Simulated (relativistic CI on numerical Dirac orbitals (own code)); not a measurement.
Method of calculation: Dirac-Coulomb-Breit CI, orbitals from a KLI potential per configuration, model QED (radiative potential, 1s self-energy scaled to tabulated hydrogen-like ionisation energies up to Z = 110 and extrapolated), unscaled Slater integrals (own radial code, finite nucleus).

The strongest absorption lines from the ground level of an ion, among the configurations computed and to levels below about 1640 eV (vacuum wavelength in nm, gf): 0.81081 (0.84), 0.81095 (1.7), 0.81320 (0.89), 2.0760 (4.4), 2.1063 (4.4), 2.1099 (6.9), 2.6822 (1.7), 2.6848 (1.2).

Task: Which ion is it?
A. Og LXXIV
B. Cn LXVIII
C. Sg LXII
D. Cn LXX

Result: B. Cn LXVIII has 45 electrons and the ground level 4s2 4p6 4d9 2D_5/2; the strongest line goes to 4s2 4p6 4d8 4f 2F°_7/2. The pattern of lines fixes the number of electrons, and along that sequence the line energies rise steadily with the charge (about as its square where n changes within one kind of shell, about linearly where n is kept but much faster in heavy ions where fine structure, which grows about as Z⁴, sets the gap, and irregularly where shells cross), which fixes Z. Configurations outside the model, such as inner-shell arrays, can give stronger lines. At this charge energies of transitions that change n are usually good to better than 1 %, and those within a shell (Δn = 0) to a few per cent.

LS names give the leading component of a level, which can be under half, so a name can repeat, a term be missing and a line seem to break the LS rules.

Run time: the run behind this needed 3.1 s of wall time on one thread of Arm Neoverse N1. The host was shared, so the time is rough.
